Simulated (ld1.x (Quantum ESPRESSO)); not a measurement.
## scandium: TM pseudisation with revPBE, scalar-relativistic reference atom.

* Element: Sc (Z = 21)
* Generator: ld1.x (Quantum ESPRESSO) 7.5
* Type: norm-conserving Troullier–Martins (Kleinman–Bylander form)
* Functional: revPBE
* Relativity: scalar-relativistic
* Frozen core: [Ne] 3s2
* Valence charge: 9
* Reference configuration: 3p6 3d1 4s1.75 4p0.25
* Partial waves: 4s (bound): rc 2.75 bohr; 3p (bound): rc 1.80 bohr; 3d (bound): rc 1.70 bohr
* Local potential: all-electron potential smoothed inside 2.10 bohr (lloc = -1)
* Core correction: none

Occupied shells without a wave of their own: 4p. They enter only through the test configuration that unscreens the potential.

All-electron outer shells of the reference configuration (revPBE, scalar-relativistic, ld1.x):

| shell | level (eV) | outermost node (bohr) | outermost maximum (bohr) |
| --- | --- | --- | --- |
| 2p | -388.56 | – | 0.23 |
| 3s | -55.44 | 0.42 | 0.93 |
| 3p | -33.98 | 0.39 | 0.97 |
| 4s | -4.33 | 1.33 | 3.14 |
| 3d | -3.48 | – | 1.10 |
| 4p | -1.61 | 1.49 | 4.03 |

(1) Estimate the cutoffs (Ry, on a coarse ladder) from which the occupation-weighted sum of valence levels, in a spherical-Bessel basis at the reference potential, stays within 10 and 1 mRy of its value at 400 Ry.

(2) Does the potential have ghost states?

(3) Which valence shell sets the plane-wave cutoff?

Results:

(1) 55 Ry and 70 Ry.

(2) Ghost state, extra bound levels that the all-electron valence spectrum of the same l lacks: s at -9.2 eV. A true bound ghost makes a file unfit for plane-wave use.

(3) 3d: its level needs 70 Ry to come within 1 mRy, against 35 Ry for 3p.

Its largest configuration-test error is -48 meV (3p6 3d1 4s0 4p1). 2 of 7 tests not solved or not reliable. Not counted: 3p6 3d0 4s2 4p0 (solver errors, printed error -742 eV); 3p6 3d0 4s2 4p1 (solver errors, printed error -23.2 eV).

The run behind this took 2.9 s of wall time on one thread (processor not recorded).
